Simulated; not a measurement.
All-electron atom: Rg103+ in [He] 2s2 2p4 (not the ground configuration). Calculated with a radial shooting solver on a logarithmic mesh with Libxc functionals: scalar-relativistic Kohn-Sham, SCAN, spin-polarised, spherical densities, finite nucleus; open shells are filled with parallel spins first (spin-orbit coupling, left out, can overturn this in heavy ions); meta-GGA in the generalised Kohn-Sham scheme; Fermi nuclear charge, rms radius 6.05 fm (estimated from 0.836 A^(1/3) + 0.57 fm).

Radial electron density D(r) = 4 pi r^2 rho(r):

```
   r/bohr * D(r) (the largest magnitude, 168, reaches the edge; | marks zero)
0.0004969 |         *
0.0005426 |          *
0.0005973 |           *
0.0006522 |            *
0.0007179 |              *
 0.000784 |               *
 0.000863 |                 *
0.0009424 |                  *
 0.001037 |                    *
 0.001133 |                      *
 0.001247 |                        *
 0.001362 |                          *
 0.001499 |                            *
 0.001637 |                               *
 0.001802 |                                 *
 0.001967 |                                    *
 0.002165 |                                      *
 0.002365 |                                         *
 0.002603 |                                           *
 0.002842 |                                             *
 0.003129 |                                                *
 0.003417 |                                                 *
 0.003761 |                                                   *
 0.004107 |                                                    *
 0.004521 |                                                     *
 0.004936 |                                                      *
 0.005434 |                                                      *
 0.005934 |                                                      *
 0.006531 |                                                     *
 0.007132 |                                                   *
 0.007851 |                                                 *
 0.008573 |                                               *
 0.009437 |                                            *
  0.01031 |                                          *
  0.01134 |                                       *
  0.01239 |                                     *
  0.01363 |                                    *
  0.01489 |                                   *
  0.01639 |                                   *
   0.0179 |                                   *
   0.0197 |                                     *
  0.02151 |                                       *
  0.02368 |                                         *
  0.02586 |                                           *
  0.02846 |                                             *
  0.03108 |                                              *
  0.03421 |                                              *
  0.03736 |                                            *
  0.04113 |                                         *
  0.04491 |                                    *
  0.04943 |                               *
  0.05398 |                         *
  0.05942 |                   *
  0.06489 |              *
  0.07142 |         *
  0.07799 |     *
  0.08585 |   *
  0.09375 | *
   0.1032 |*
   0.1127 *
    0.124 *
   0.1355 *
   0.1491 *
```

D(r) has 2 maxima, at r = 0.00522, 0.0318 bohr, and minima at 0.0159 bohr, inside which lie 2.02 electrons.

Timing: the calculation behind this took 0.24 s on one thread (processor not recorded).
